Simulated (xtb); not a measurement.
C4H6O3, SMILES O=CC1(C)OCO1. All values are semi-empirical tight-binding results from xtb (GFN2-xTB unless named), good for trends rather than for accurate numbers. Geometry optimised at GFN2-xTB. The structure was generated by enumeration, and PubChem lists no compound with its InChIKey, so it may never have been made. Other conformers were not sampled.

Computed properties:
- orbital gap = 2.91 eV
- dipole moment = 2.13 D
- zero-point energy = 60.4 kcal/mol
- G − E(el) at 298.15 K (modified RRHO) = 40.5 kcal/mol
- static polarisability (D4 model) = 58.1 bohr³
- solvation energy, GFN2-xTB/ALPB(water) = -1.7 kcal/mol
- solvation energy, GFN2-xTB/ALPB(benzene) = -5.9 kcal/mol

Computed IR lines (harmonic; lines under 4 % of the strongest left out, lines within 3 cm⁻¹ merged):
ν (cm⁻¹): 44 (w), 235 (w), 435 (w), 494 (w), 737 (w), 877 (w), 886 (w), 933 (w), 973 (w), 1069 (w), 1075 (w), 1112 (vs), 1126 (m), 1175 (m), 1204 (m), 1267 (w), 1342 (w), 1378 (m), 1813 (vs), 2804 (m), 2871 (m), 2910 (m), 3055 (w) (against the strongest line: vs over 80 %, s over 45 %, m over 15 %, w over 4 %, vw less)
